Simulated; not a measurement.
Mulliken charges of C2H2FNSe, SMILES `FC1([SeH])C=N1` from r2SCAN/def2-TZVPP (PBE0-D4/def2-TZVP geometry).

```csv
atom,x (Å),y (Å),z (Å),charge (e)
F1,-0.624,-1.473,0.304,-0.195
C2,0.047,-0.358,-0.091,0.209
Se3,1.610,-0.032,0.988,-0.047
C4,-0.634,0.593,-0.890,0.029
N5,0.147,-0.156,-1.539,-0.200
H6,0.853,-0.038,2.247,0.054
H7,-1.337,1.397,-1.065,0.149
```

Task: By hand: the dipole of these point charges (1 e Å = 4.8032 D).

Result: Σ q r = (-0.145, 0.468, 0.120) e Å, of length 0.504 e Å = 2.42 D.

Task: How does the dipole of the full density compare? (Estimate.)

Result: The calculation gave: (-0.295, 0.459, 0.171) e Å, 2.75 D; the point charges give 0.88 times that, at 15° from its direction.

Point charges leave out the atoms' own dipoles, such as those of lone pairs, and Mulliken's split depends on the basis, so the close match here is no proof of good charges.

Wall times of runs on this molecule (7 atoms): PBE0-D4/def2-TZVPP single point, 2.3 s; PBE0-D4/def2-TZVP vibrational analysis, 86 s. They ran on 4 threads of Arm Neoverse V1 (where recorded). Some hosts were shared, so the times are rough. The program was a development build.
